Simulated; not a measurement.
The numbers below are computed, except where a source is named.
Polarisability of the protactinium ion Pa+, [Rn] 5f2 7s2, at imaginary frequency. Code: a radial shooting solver on a logarithmic mesh with Libxc functionals. Model: scalar-relativistic Kohn-Sham, LDA (Slater exchange, Perdew-Wang correlation), spin-unpolarised, spherical densities, finite nucleus; Fermi nuclear charge, rms radius 5.6995 fm. Response by self-consistent Sternheimer equations with the Hartree and adiabatic LDA kernel, the relativistic mass of each level held fixed and spin-orbit coupling left out.

| w (hartree) | alpha1(iw) (bohr^3) |
|---|---|
| 0.00266 | 82.56 |
| 0.0143 | 82.06 |
| 0.0360 | 79.48 |
| 0.0697 | 72.46 |
| 0.118 | 59.72 |
| 0.186 | 43.83 |
| 0.280 | 29.59 |
| 0.413 | 19.41 |
| 0.605 | 12.73 |
| 0.892 | 8.236 |
| 1.35 | 5.036 |
| 2.12 | 2.790 |
| 3.59 | 1.338 |
| 6.94 | 0.4944 |
| 17.5 | 0.1115 |

Static values: alpha1 = 82.58 bohr^3 (12.24 angstrom^3; uncoupled 181.2). C6 = 1094, triple-dipole C9 = 62790 atomic units. One-pole (London) frequency 4 C6 / (3 alpha1^2) = 0.214 hartree, against 0.357 for minus the highest occupied eigenvalue.

Timing: the calculation behind this took 1.3 s on one thread (processor not recorded).
